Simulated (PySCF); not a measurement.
**A computed series [M(mal)]3+**

Computed with PySCF 2.14.0, PBE0, def2-SVP on the ligands, density fitting, scalar-relativistic core potentials, no spin-orbit coupling, vacuum. Each member is relaxed from one template within its symmetry. Distances are means of the shortest metal–ligand contacts, charges and spins Mulliken's; removal energies are rigid, with the ligand's formal charge and no counterpoise, so too large; for an anion taken off a cation in vacuum most of it is the attraction of opposite charges, and multiply charged cations can part far more cheaply with an electron moved from ligand to metal. lcecp potentials hold a fixed number of 4f electrons in the core, out of states, spins and gaps. Ligands: mal malondialdehyde enolate.

```json
{"metal": "Ce", "basis on the metal": "lcecp-2-SVP with ECP46", "point group": "C2v", "M–mal (Å)": "2.008", "charge on M (e)": "2.37", "removal of one mal (eV)": "41.46", "strongest infrared band, degenerate modes summed (cm⁻¹)": "1558", "unstable modes (below −25 cm⁻¹)": "0"}
{"metal": "Pr", "basis on the metal": "lcecp-2-SVP with ECP47", "point group": "C2v", "M–mal (Å)": "2.006", "charge on M (e)": "2.29", "removal of one mal (eV)": "41.68", "strongest infrared band, degenerate modes summed (cm⁻¹)": "1555", "unstable modes (below −25 cm⁻¹)": "0"}
{"metal": "Nd", "basis on the metal": "lcecp-2-SVP with ECP48", "point group": "C2v", "M–mal (Å)": "1.993", "charge on M (e)": "2.29", "removal of one mal (eV)": "42.22", "strongest infrared band, degenerate modes summed (cm⁻¹)": "1553", "unstable modes (below −25 cm⁻¹)": "0"}
{"metal": "Tb", "basis on the metal": "lcecp-2-SVP with ECP53", "point group": "C2v", "M–mal (Å)": "1.935", "charge on M (e)": "2.25", "removal of one mal (eV)": "44.15", "strongest infrared band, degenerate modes summed (cm⁻¹)": "1550", "unstable modes (below −25 cm⁻¹)": "0"}
{"metal": "Dy", "basis on the metal": "lcecp-2-SVP with ECP54", "point group": "C2v", "M–mal (Å)": "1.925", "charge on M (e)": "2.21", "removal of one mal (eV)": "44.37", "strongest infrared band, degenerate modes summed (cm⁻¹)": "1551", "unstable modes (below −25 cm⁻¹)": "0"}
{"metal": "Pb", "basis on the metal": "def2-SVP with ECP60", "point group": "C2v", "M–mal (Å)": "2.813", "charge on M (e)": "1.83", "removal of one mal (eV)": "57.80", "strongest infrared band, degenerate modes summed (cm⁻¹)": "–", "unstable modes (below −25 cm⁻¹)": "2"}
```

Problem. A further member has point group C2v, M–mal (Å) 1.878, charge on M (e) 2.17, removal of one mal (eV) 45.52, strongest infrared band, degenerate modes summed (cm⁻¹) 1554, unstable modes (below −25 cm⁻¹) 0. Which metal is it?

Solution. Hf, def2-SVP with ECP60. The answer isn't unique; the calculation gave this one.

From Ce to Dy the M–mal distance shrinks by 0.08 Å, the lanthanide contraction, and the energy to remove one mal rises by 2.91 eV.

Members with unstable modes aren't minima as they stand: saddle points kept by symmetry or, where the modes are soft, flat surfaces and noise. One start shape was tried for each, so a minimum needn't be the lowest isomer. Oxidation states forced by the potential, rare, strongly oxidising or of another configuration in reality: [Pr(mal)]3+, [Nd(mal)]3+, [Tb(mal)]3+, [Dy(mal)]3+. Small gap, closed shell not tested for a spin-broken solution: [Pb(mal)]3+.

Run times: 28 timed runs behind this (inputs of 9 atoms) took 0.1 s to 2.5 min of wall time each (median 29 s), on 2 threads of Arm Neoverse V1 or Arm Neoverse V2. The hosts were shared with other jobs, which can slow a run.
